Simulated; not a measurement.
Question: Coulomb parameter of the 5d shell of the mercury ion Hg+ in the model configuration [Xe] 4f14 5d8.5 6s1 6p1.5, as a second difference U = [E(n + 1) + E(n - 1) - 2 E(n)] / (1)^2 with all orbitals relaxed. "Bare": the charge of the atom changes with n. "Screened": the 6p shell takes up the change at fixed total charge, which measures U(5d,5d) + U(6p,6p) - 2 U(5d,6p). Method: scalar-relativistic Kohn-Sham, PBEsol, spin-unpolarised, spherical densities, point nucleus; computed with a radial shooting solver on a logarithmic mesh with Libxc functionals. Estimate both.

Answer: U(bare) = 12.156 eV, U(screened by 6p) = 2.786 eV, against the Slater integral F0(5d,5d) = 17.561 eV with frozen orbitals.

Time and hardware: 5 timed runs behind this took 0.19 to 0.2 s of wall time each (median 0.19 s), on one thread (processor not recorded).
